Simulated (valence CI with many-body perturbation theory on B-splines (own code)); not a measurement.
Pa⁸⁺: key properties

Level of theory: valence CI with perturbative core correlation (CI+MBPT): five valence electrons over a frozen Dirac-Fock core [Xe] 4f14 5d10, a basis of 7 s, 7 p, 7 d, 7 f, 4 g, 2 h functions for each j, with the one-electron correlation potential Σ1 (screened to all orders), the two-electron term Σ2, the three-electron term Σ3, Breit, model QED; selected single and double excitations, second order for the rest, scaled by the run's own slope (own B-spline code, finite nucleus).

No measured spectrum was set against this ion. As an estimate, levels hold to about 250 cm⁻¹ or 0.2 % of their energy and the worst to 1 %, as in measured heavy ions of charge 2 to 7; those with d or f electrons hold less well. Among the levels kept, up to 1400 cm⁻¹ of a level comes from second order outside the variational space, and about a tenth of that is noise between levels of different J, which matters for small intervals.

Levels are named by their leading jj configuration (3d3/2^4 stands for four electrons in 3d with j = 3/2), which in mixed levels can hold well under half, so a name can repeat and another be missing.

Rates and lifetimes use the calculated energies. Strong lines usually hold to 10 to 20 %, long lifetimes can be off by a factor of two.

Task: What is the ground level?

Result: (6s^2 6p1/2^2 6p3/2) J=3/2, composition 42 % 6s²6p³ ²P° + 31 % 6s²6p³ ⁴S° + 25 % 6s²6p³ ²D°, g = 1.404.

Task: How well does LS coupling describe the low levels?

Result: Among the lowest 20 levels the leading LS term, summed over configurations, holds 51 % on average. For single configurations the figures are 49 % in LS and 79 % in jj coupling. Terms mix most in the J = 7/2 level at 12.361 eV, where the leading one holds 29 %.

Task: Name the longest-lived excited levels whose lifetime is computed, and their main decay.

Result: (5f7/2 6s^2 6p1/2 6p3/2) J=11/2 at 22.892 eV lives 2.26 ms, mostly by E2 to (5f7/2 6s^2 6p1/2^2) J=7/2; (5f7/2 6s^2 6p1/2^2) J=7/2 at 12.361 eV lives 1.23 ms, mostly by E2 to (6s^2 6p1/2^2 6p3/2) J=3/2; (6s^2 6p1/2 6p3/2^2) J=5/2 at 10.357 eV lives 985 μs, mostly by M1 to (6s^2 6p1/2^2 6p3/2) J=3/2.

Task: Among levels below 33.696 eV, which E1 lines absorb most strongly from the ground level?

Result: to (6s^2 6p1/2^2 6d5/2) J=5/2 at 40.33 nm, f = 0.644; to (6s 6p1/2^2 6p3/2^2) J=3/2 at 38.27 nm, f = 0.298; to (6s 6p1/2^2 6p3/2^2) J=1/2 at 38.42 nm, f = 0.0524.

Task: Where does the other parity begin?

Result: At (6s^2 6p1/2^2 6d3/2) J=3/2, 27.242 eV.

A run of the calculation behind this took 8 min on one thread of Arm Neoverse N1. The host was shared, so the time is rough.
